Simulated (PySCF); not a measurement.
Radial density of No⁶⁰⁺ (nobelium, charge +60)

PBEsol, [Kr] 4d6, high-spin 5D determinant. All numbers are calculated (PySCF 2.14, the non-relativistic Hamiltonian (point nucleus), in an uncontracted even-tempered set (17 s from 9.5 bohr⁻², ratio 2.5; 11 p from 12 bohr⁻², ratio 2.5; 8 d from 12 bohr⁻², ratio 2.5; 4 f from 54 bohr⁻², ratio 2.7; 3 g from 81 bohr⁻², ratio 2.7)).

```
r (bohr)  4πr²ρ (e/bohr)  4πr²(ρα − ρβ)
0.000272          0.6784         0.0000
0.000458           1.848         0.0000
0.000771           4.905         0.0000
 0.00130           12.47        -0.0001
 0.00218           29.46        -0.0002
 0.00367           61.62        -0.0005
 0.00617           105.4        -0.0006
  0.0104           132.8         0.0036
  0.0175           125.0         0.0676
  0.0294           154.2         0.7087
  0.0494           189.9         4.1477
  0.0831           164.0         8.0868
   0.140           145.8         0.0050
   0.235           74.66        17.7696
   0.395           26.81         6.2807
   0.665          0.2435         0.0670
```

A non-relativistic calculation at this Z misses sizeable relativistic shifts. Spin-orbit coupling is strong in this species (close to jj coupling), so the high-spin LS determinant is a model state, not a physical level.
